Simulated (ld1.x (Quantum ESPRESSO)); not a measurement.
## Scattering properties, PAW potential for cadmium (Cd)

| Property | Result |
| --- | --- |
| Element | Cd |
| Generator | ld1.x (Quantum ESPRESSO) 7.5 |
| Type | PAW |
| Functional | PBE |
| Relativity | scalar-relativistic |
| Frozen core | [Ar] 3d10 |
| Valence charge | 20 |
| Reference configuration | 4s2 4p6 4d10 5s0 5p0 (charge +2) |
| Partial waves | 4s (bound): rcut 1.15, rcutus 1.45 bohr; 5s (bound, empty): rcut 1.15, rcutus 1.45 bohr; 4p (bound): rcut 1.30, rcutus 1.45 bohr; 5p (bound, empty): rcut 1.30, rcutus 1.45 bohr; 4d (bound): rcut 1.30, rcutus 1.75 bohr; 4d channel at -0.35 Ry: rcut 1.30, rcutus 1.75 bohr |
| Local potential | all-electron potential smoothed inside 1.55 bohr (lloc = -1) |
| Core correction | a·sin(br)/r model core, default radius (ld1.x builds one for every PAW set, though the input has nlcc=.false.) |
| Augmentation charge | GAUSS, radius 1.10 bohr |

The phase is arctan(r·u′/u) with u = r·R(r), unwrapped; energies in Ry, scanned from -11 to 5 Ry. A pole is an energy at which the radial function vanishes at the test radius. The pseudo phase is shifted by a multiple of π to meet the all-electron one at the reference energy, and phase errors are pseudo minus all-electron; the curves can meet again beyond the range given. Levels narrower than the energy grid can be missing from the lists of poles.

Problem. For each channel, where are the poles, and over which energies does the pseudopotential scatter like the atom?

Solution.

| channel | radius (bohr) | reference energy (Ry) | poles, all-electron | poles, pseudo | unbroken range about the reference energy with phases within 0.05 rad | phase error 1 Ry above the reference energy (rad) |
| --- | --- | --- | --- | --- | --- | --- |
| s | 1.91 | -1.57 | -9.05, 4.90 | -9.05, 4.97 | the whole range | +0.000 |
| p | 1.91 | -1.07 | -6.05 | -6.05, 4.65 | below 0.8 | -0.006 |
| d | 1.91 | -2.24 | -1.42 | -1.42 | below 2.9 | -0.000 |

Phases in the s channel:

```csv
E (Ry),all-electron,pseudo
-11.00,1.364,1.364
-10.52,1.347,1.347
-10.04,1.316,1.316
-9.56,1.195,1.195
-9.08,-1.542,-1.542
-8.60,-1.710,-1.710
-8.12,-1.748,-1.748
-7.64,-1.770,-1.770
-7.16,-1.787,-1.787
-6.68,-1.804,-1.804
-6.20,-1.822,-1.822
-5.72,-1.841,-1.841
-5.24,-1.864,-1.864
-4.76,-1.890,-1.890
-4.28,-1.923,-1.923
-3.80,-1.964,-1.964
-3.32,-2.019,-2.019
-2.84,-2.096,-2.096
-2.36,-2.209,-2.209
-1.88,-2.388,-2.388
-1.40,-2.687,-2.687
-0.92,-3.152,-3.151
-0.44,-3.661,-3.661
0.04,-4.024,-4.023
0.52,-4.242,-4.241
1.00,-4.377,-4.376
1.48,-4.466,-4.465
1.96,-4.529,-4.528
2.44,-4.576,-4.575
2.92,-4.613,-4.612
3.40,-4.643,-4.641
3.88,-4.668,-4.666
4.36,-4.691,-4.688
4.84,-4.710,-4.707
```

Run time: the calculation behind this needed 3.5 s (wall time) on one thread (processor not recorded).
